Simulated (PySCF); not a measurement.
# SMILES C#CC(=C=CC#N)C#N, C7H2N2

Geometry:
```csv
atom,x (Å),y (Å),z (Å)
C1,2.594,1.317,0.518
C2,1.739,0.530,0.178
C3,0.745,-0.418,-0.222
C4,-0.514,-0.070,-0.445
C5,-1.754,0.281,-0.682
C6,-2.769,0.290,0.325
N7,-3.610,0.309,1.121
C8,1.136,-1.795,-0.386
N9,1.461,-2.899,-0.521
H10,3.351,2.019,0.821
H11,-2.050,0.588,-1.695
```

Theory: TDDFT CAM-B3LYP/aug-cc-pVDZ circular dichroism and optical rotation, one conformer, gas phase in PySCF. Geometry: PBE0-D3(BJ)/def2-SVP.

No stereocentre is labelled: unless the shape is locked (an allene, a helicene, a hindered biaryl), the mirror image is equally populated and a measured rotation or CD is zero.

(1) Draw the ECD and absorption spectra from the lowest 12 states, each a Gaussian of half-width 0.25 eV at 1/e height.

Results:

(1) 
| E (eV) | λ (nm) | Δε (L mol⁻¹ cm⁻¹) | ε (L mol⁻¹ cm⁻¹) |
| --- | --- | --- | --- |
| 4.24 | 292 | +0.01 | 0.285 |
| 4.34 | 286 | +0.03 | 1.21 |
| 4.44 | 279 | +0.10 | 3.81 |
| 4.54 | 273 | +0.22 | 9.85 |
| 4.64 | 267 | +0.32 | 29.4 |
| 4.74 | 262 | +0.27 | 133 |
| 4.84 | 256 | -0.08 | 637 |
| 4.94 | 251 | -0.89 | 2430 |
| 5.04 | 246 | -2.29 | 6840 |
| 5.14 | 241 | -4.30 | 14000 |
| 5.24 | 237 | -6.28 | 20900 |
| 5.34 | 232 | -7.06 | 22700 |
| 5.44 | 228 | -6.04 | 17800 |
| 5.54 | 224 | -3.93 | 10200 |
| 5.64 | 220 | -1.98 | 4320 |
| 5.74 | 216 | -0.98 | 1800 |
| 5.84 | 212 | -1.28 | 2640 |
| 5.94 | 209 | -3.40 | 7730 |
| 6.04 | 205 | -7.53 | 18200 |
| 6.14 | 202 | -11.88 | 31400 |
| 6.24 | 199 | -12.65 | 39900 |
| 6.34 | 196 | -7.70 | 37800 |
| 6.44 | 193 | +0.69 | 27500 |
| 6.54 | 190 | +8.56 | 16400 |
| 6.64 | 187 | +13.63 | 9040 |
| 6.74 | 184 | +15.09 | 5240 |
| 6.84 | 181 | +13.01 | 3280 |
| 6.94 | 179 | +8.99 | 2080 |
| 7.04 | 176 | +5.13 | 1260 |

Δε uses R in velocity form, ε uses f in length form. Only the states computed contribute, so the short-wavelength end is incomplete.

Run time: the PySCF run behind this (11 atoms in its input) took 99 s (wall time) on one thread of Arm Neoverse V1, with a peak memory of 1 GiB. The host was shared with other jobs, which can slow a run.
